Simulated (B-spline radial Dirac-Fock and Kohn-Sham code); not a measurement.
# Sg²⁺: non-radiative channels of the 2s vacancy

System: the Sg²⁺ ion, configuration [Rn] 5f14 6d3 7s1 (predicted ground configuration).

Level of theory: independent-particle radiative and Coulomb Auger rates from relativistic LDA hole-state orbitals, with Dirac-Fock energies; a B-spline atomic structure program. Kinetic energies are configuration averages from the vacuum level; the two-hole energies are estimated from single-hole states.

```
transition  kinetic energy (eV)  width (meV)  share (%)
   L1-L2N7                191.9          258        1.9
   L1-L3M2                444.6          374        2.7
   L1-L3M3               2374.0          392        2.8
   L1-L3M4               3070.8         3220       23.3
   L1-L3M5               3429.4         3640       26.4
   L1-L3N4               7472.8          595        4.3
   L1-L3N5               7568.2          666        4.8
   L1-L3N6               8033.3          295        2.1
   L1-L3N7               8060.2          338        2.4
   L1-M1M3              17612.1          270        2.0
```

Coster-Kronig rates are the weakest part of this model and often come out 1.5 to 2.5 times too large. The listed channels hold 73 % of the non-radiative rate. Summed by principal shells, of 13.8 eV in all: LLM 55.3 %, LLN 20.3 %, LMM 10.6 %, LLO 5.9 %, LMN 5.0 %, LMO 1.2 %.

Values without a named source are computed, but for edge energies of neutral atoms, which are taken from tables.
